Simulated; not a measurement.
Reactions of `C[SiH](F)P`.

Program: an electronic-structure code. Geometries: PBE0-D4/def2-TZVP. ΔE: electronic, gas phase. CCSD(T)/CBS adds triple-zeta CCSD(T) − MP2 to the extrapolated MP2 energy (def2 sets, frozen cores). This one scheme is used for every species, atoms too. DFT in def2-TZVPP. No spin–orbit coupling; open shells (•) take unrestricted orbitals. Spin–orbit coupling would lower the free atoms: a little for C, F, Si. Elements past krypton have def2 core potentials. For Sn outer-core shells are correlated without core-valence functions, so the limit isn't a true one: a few kJ/mol of doubt a bond, and 10 to 20 or more in all where bonds break to atoms. Scalar relativity is left out up to krypton. Each species was taken in one conformer, which may not be the lowest.

| reaction | CCSD(T)/CBS(def2) (kJ/mol) |
| --- | --- |
| `C[SiH](F)P` + `[OH][AlH2]` → `C[SiH](F)[O][AlH2]` + PH₃ | -121 |
| `C[SiH](F)P` + H–F → `C[SiH](F)F` + PH₃ | ? |
| `C[SiH](F)P` + H₂O → `C[SiH](O)F` + PH₃ | -93 |
| `C[SiH](F)P` + `C=C(O)[SiH3]` → `C[SiH](O)P` + `C=C(F)[SiH3]` | ? |
| `C[SiH](F)P` + `[NH2][ZnH]` → `P[NH][ZnH]` + `C[SiH2]F` | 35 |
| `C[SiH](F)P` + `[SH][SnH3]` → `[PH2][SnH2][SH]` + `C[SiH2]F` | ? |
| `C[SiH](F)P` + H₂O → `C[SiH](O)P` + H–F | 44 |
| `C[SiH](F)P` → C• + F• + 6 H• + P• + Si• | 3439 |
| `C[SiH](F)P` + `OCS` → `OCSP` + `C[SiH2]F` | 2 |
| `C[SiH](F)P` + `[F][AlH][SH]` → `C[S][AlH][F]` + `F[SiH2]P` | 73 |

**Question.** Fill in the missing values. (An estimate is asked.)

**Answer.** The calculation gave: `C[SiH](F)P` + H–F → `C[SiH](F)F` + PH₃: -137.0 kJ/mol; `C[SiH](F)P` + `C=C(O)[SiH3]` → `C[SiH](O)P` + `C=C(F)[SiH3]`: +51.0 kJ/mol; `C[SiH](F)P` + `[SH][SnH3]` → `[PH2][SnH2][SH]` + `C[SiH2]F`: -23.6 kJ/mol.

Largest T1 diagnostic: 0.016, for `[NH2][ZnH]`.

Wall times of runs on species here (2 to 11 atoms): PBE0-D4/def2-TZVPP single point (21 runs), 0.15 to 7 s each on 2 to 4 threads; PBE0-D4/def2-TZVP vibrational analysis (19 runs), 0.8 s to 4.5 min each on 2 threads. They ran on various AMD EPYC, Arm Neoverse and Intel Xeon processors (where recorded). Some hosts were shared with other jobs. The program was a development build.
